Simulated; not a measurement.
Reactions of C2H8SSi2, SMILES `CSC1[SiH2][SiH2]1`.

Isolated molecules relaxed with PBE0-D4/def2-TZVP; ΔE leaves out vibrations. CCSD(T)/CBS is the MP2 limit (def2-TZVPP, def2-QZVPP) plus CCSD(T) − MP2 in def2-TZVPP, frozen cores. This one scheme is used for every species, atoms too. Open shells (•) are unrestricted, without spin–orbit coupling. Spin–orbit coupling would lower the free atoms: a little for C, S, Si. Each species was taken in one conformer, which may not be the lowest.

(1) Order these by ΔE at CCSD(T)/CBS, lowest first. (Estimate.)
A. `CSC1[SiH2][SiH2]1` → `SC1[SiH2]C[SiH2]1`
B. `CSC1[SiH2][SiH2]1` → `C=C[SiH2][SiH2]S`
C. `CSC1[SiH2][SiH2]1` → 2 C• + 8 H• + S• + 2 Si•
D. `CSC1[SiH2][SiH2]1` → `[SiH3]C[SiH2]C=S`
E. `CSC1[SiH2][SiH2]1` → `[SiH3][SiH]1CCS1`
F. `CSC1[SiH2][SiH2]1` → `S[SiH]1C[SiH2]C1`
G. `CSC1[SiH2][SiH2]1` + CH₃OH → `COC1[SiH2][SiH2]1` + CH₃SH
H. `CSC1[SiH2][SiH2]1` → `C=C(S)[SiH2][SiH3]`

Largest T1 diagnostic: 0.014, for `[SiH3]C[SiH2]C=S`.

## Answers

(1) F (-243.0 kJ/mol), E (-146.6 kJ/mol), B (-130.5 kJ/mol), A (-119.6 kJ/mol), D (-66.5 kJ/mol), H (-36.0 kJ/mol), G (+71.6 kJ/mol), C (+4338.7 kJ/mol).

Wall-clock times of runs on species here (6 to 13 atoms): PBE0-D4/def2-TZVPP single point (10 runs), 0.35 to 6 s each; CCSD(T)/def2-TZVPP single point (10 runs), 1.4 s to 5.2 min each. They ran on 2 to 4 threads of various AMD EPYC, Arm Neoverse and Intel Xeon processors (where recorded). Some hosts were shared, so the times are rough. The program was a development build.
